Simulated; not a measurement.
Consider the ligand exchange at a Ge–O bond: `OC(O)[O][GeH3]` + `NC(=O)S` → `O=C(S)[NH][GeH3]` + `OC(O)O`.

Gas-phase electronic energies from the program, PBE0-D4/def2-TZVP geometries. CCSD(T)/CBS is the MP2 limit (def2-TZVPP, def2-QZVPP) plus CCSD(T) − MP2 in def2-TZVPP, frozen cores. DFT in def2-TZVPP. B3LYP here is the variant with VWN-RPA as its local correlation; programs differ in this. For Ge outer-core shells are correlated without core-valence functions, which leaves a few kJ/mol of doubt a bond. Scalar relativity is left out up to krypton. One conformer a species, not always the lowest.

`OC(O)[O][GeH3]`:

```xyz
11

O    -0.329    0.468   -1.296
C    -0.852    0.543    0.009
O    -2.220    0.377    0.030
O    -0.243   -0.443    0.741
Ge    1.524   -0.717    0.532
H    -0.724    1.172   -1.818
H    -0.670    1.542    0.432
H    -2.392   -0.549   -0.181
H     1.883   -1.520    1.788
H     1.794   -1.520   -0.744
H     2.228    0.649    0.507
```

`NC(=O)S`:

Z-matrix (Å, degrees):
```
N
C 1 1.357
H 1 1.003 2 121.6
H 1 1.007 2 115.9 3 155.6
O 2 1.202 1 124.3 3 -164.2
S 2 1.794 1 116.6 3 17.0
H 6 1.343 2 98.6 1 5.4
```

`O=C(S)[NH][GeH3]`:

Z-matrix (Å, degrees):
```
Ge
N 1 1.867
H 1 1.530 2 109.1
H 1 1.536 2 103.1 3 -118.6
H 1 1.530 2 109.0 3 122.9
C 2 1.350 1 118.1 3 -61.5
H 2 1.007 1 123.2 3 118.5
S 6 1.796 2 113.7 1 -180.0
O 6 1.208 2 123.3 1 0.0
H 8 1.340 6 93.1 2 -180.0
```

`OC(O)O`:

Z-matrix (Å, degrees):
```
C
O 1 1.384
O 1 1.401 2 106.2
O 1 1.375 2 109.5 3 -122.4
H 1 1.099 2 112.0 3 120.8
H 2 0.962 1 107.5 3 -30.2
H 3 0.962 1 108.1 2 178.5
H 4 0.965 1 106.9 2 49.0
```

```json
{"level": "PBE-D4", "ΔE (kcal/mol)": "0.4"}
{"level": "B3LYP-D4", "ΔE (kcal/mol)": "1.0"}
{"level": "ωB97M-V", "ΔE (kcal/mol)": "0.8"}
{"level": "PBE", "ΔE (kcal/mol)": "0.5"}
{"level": "CCSD/def2-TZVPP", "ΔE (kcal/mol)": "0.1"}
{"level": "HF/def2-QZVPP", "ΔE (kcal/mol)": "1.9"}
{"level": "SCS-MP2/def2-QZVPP", "ΔE (kcal/mol)": "0.2"}
{"level": "MP2/CBS(def2)", "ΔE (kcal/mol)": "-0.4"}
```

(1) What does CCSD(T)/CBS give? (An estimate is asked.)

Largest T1 diagnostic among the species: 0.015.

Answers

(1) Computed: -0.2 kcal/mol. The listed levels differ from it by 0.6, 1.2, 1.0, 0.7, 0.3, 2.1, 0.4, -0.2 kcal/mol.

In def2-TZVPP, CCSD(T) changes the Hartree–Fock value by −1.8 kcal/mol (the triples alone add −0.2 kcal/mol) and MP2 changes it by −2.1 kcal/mol.

CCSD(T)/CBS has its own doubt, a few kJ/mol and more with outer-core shells, so smaller differences from it don't rank the levels.

Wall times of runs on species here (7 to 11 atoms): PBE-D4/def2-TZVPP single point (4 runs), 1.8 to 3.1 s each; B3LYP-D4/def2-TZVPP single point (4 runs), 2.4 to 6.5 s each; B97M-V/def2-TZVPP single point (3 runs), 6.5 to 14 s each; MP2/def2-QZVPP single point (4 runs), 11 to 35 s each; PBE0-D4/def2-TZVP relaxation (4 runs), 13 to 51 s each; CCSD(T)/def2-TZVPP single point (4 runs), 36 s to 6.8 min each. They ran on 2 to 4 threads of Arm Neoverse V1 or Arm Neoverse V2 (where recorded). Some hosts were shared with other jobs. The program was a development build.
